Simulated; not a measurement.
The numbers below are computed, except where a source is named.
The praseodymium ion Pr+, 58 electrons, occupied as [Xe] 4f3 6s1. Code: a radial shooting solver on a logarithmic mesh with Libxc functionals. Model: Dirac Kohn-Sham, LDA (Slater exchange, Perdew-Wang correlation), spin-unpolarised, spherical densities, point nucleus; open shells are shared between the two j in proportion to 2j + 1.

Normalised radial functions P(r) = r R(r) (large component), r in bohr:

r           5p1/2    5p3/2    6s1/2
0.001154   0.0024   0.0006   0.0140
0.001564   0.0035   0.0011   0.0179
0.002137   0.0053   0.0020   0.0229
0.002896   0.0079   0.0035   0.0286
0.003924   0.0120   0.0062   0.0351
0.005318   0.0185   0.0108   0.0419
0.007208   0.0285   0.0184   0.0481
0.009847   0.0444   0.0313   0.0520
0.01335    0.0674   0.0510   0.0507
0.01809    0.0992   0.0798   0.0410
0.02451    0.1393   0.1183   0.0196
0.03322    0.1811   0.1620  -0.0139
0.04502    0.2083   0.1966  -0.0532
0.06151    0.1907   0.1944  -0.0817
0.08336    0.0975   0.1211  -0.0723
0.113     -0.0738  -0.0349  -0.0103
0.1531    -0.2528  -0.2186   0.0799
0.2075    -0.2927  -0.2915   0.1218
0.2835    -0.0695  -0.1143   0.0397
0.3842     0.2960   0.2380  -0.1173
0.5207     0.4552   0.4437  -0.1733
0.7057     0.1506   0.2135  -0.0143
0.9564    -0.4342  -0.3383   0.2230
1.307     -0.8488  -0.7916   0.2688
1.771     -0.8196  -0.8281   0.0201
2.4       -0.5084  -0.5524  -0.3461
3.252     -0.2057  -0.2426  -0.5666
4.408     -0.0510  -0.0666  -0.5189
6.022     -0.0063  -0.0094  -0.2887
8.161     -0.0003  -0.0006  -0.0932
11.06     0.0000  0.0000  -0.0153

5p1/2: eigenvalue -29.430 eV, 3 radial nodes at r = 0.100, 0.301, 0.767 bohr, <r> = 1.70 bohr, 90 % of the charge inside 2.50 bohr. 5p3/2: eigenvalue -26.589 eV, 3 radial nodes at r = 0.107, 0.315, 0.801 bohr, <r> = 1.79 bohr, 90 % of the charge inside 2.63 bohr. 6s1/2: eigenvalue -8.327 eV, 5 radial nodes at r = 0.0296, 0.117, 0.307, 0.718, 1.80 bohr, <r> = 4.03 bohr, 90 % of the charge inside 5.81 bohr.

Time and hardware: the run behind this needed 0.17 s of wall time on one thread (processor not recorded).
